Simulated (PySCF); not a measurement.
PBE against PBE0 for molecules with a metal or metalloid centre: dipole moment.

Values in D, from PySCF. Where two bases are given, the first is that of PBE. PBE0 is a level with its own limits.

```tsv
system	basis	PBE	PBE0	PBE − PBE0
C[CH2][GeH3] singlet	def2-TZVP	0.86	0.84	0.02
Br[SiH2]Br singlet	def2-TZVP	0.97	1.09	-0.11
CO[SiH2][SiH2]c1ccco1 singlet	def2-SVP	0.66	0.69	-0.03
CO[Si](OC)(OC)OC singlet	def2-SVP	0.01	0.01	0.00
BCCB(O)O singlet	def2-TZVP	1.37	1.39	-0.01
F[SiH2]O[SiH3] singlet	def2-TZVP	0.99	1.06	-0.07
CC(=O)[SiH2]c1ccccc1 singlet	def2-SVP	2.69	2.90	-0.21
B/C=C\[SeH] singlet	def2-TZVP	1.45	1.20	0.25
COC(=O)[SiH2][SiH2]S singlet	def2-TZVP	2.77	2.82	-0.05
NC[SiH2]c1ccccc1 singlet	def2-SVP	1.52	1.48	0.04
O=C(O)C[SiH2]O[SiH3] singlet	def2-TZVP	1.91	2.00	-0.09
[SiH3]O/C=[CH]\[GeH3] singlet	def2-TZVP	1.83	1.89	-0.06
[SiH3]/C=C\Br singlet	def2-TZVP	1.32	1.41	-0.10
S/C=[CH]\[GeH3] singlet	def2-TZVP	0.47	0.55	-0.08
C=Cc1cccc[c]1[GeH3] singlet	def2-SVP	0.82	0.82	0.00
C(=Cc1ccc[se]1)c1nccs1 singlet	def2-SVP	1.53	1.69	-0.16
CO[SiH2][SiH2]C singlet	def2-TZVP	0.76	0.83	-0.08
CC(C)(C)[SiH2][SiH2]C(F)(F)F singlet	def2-SVP	3.20	3.56	-0.36
CC(=O)C[SiH2]O[SiH3] singlet	def2-SVP	2.36	2.52	-0.17
Cc1cccc([Si](F)(F)F)c1 singlet	def2-SVP	3.87	4.13	-0.26
C[Si](C)(C)[SiH2]C(F)(F)F singlet	def2-SVP	2.93	3.23	-0.30
c1cc[se]c1 singlet	def2-TZVP	0.29	0.39	-0.10
```

The mean difference from PBE0 is -0.09 D (median -0.08) and the mean absolute one 0.12 D (median 0.08); PBE lies above in 3 and below in 19 of 22 cases. It is closest for C=Cc1cccc[c]1[GeH3] singlet (0.00), CO[Si](OC)(OC)OC singlet (0.00), BCCB(O)O singlet (-0.01) and furthest off for CC(C)(C)[SiH2][SiH2]C(F)(F)F singlet (-0.36), C[Si](C)(C)[SiH2]C(F)(F)F singlet (-0.30), Cc1cccc([Si](F)(F)F)c1 singlet (-0.26).
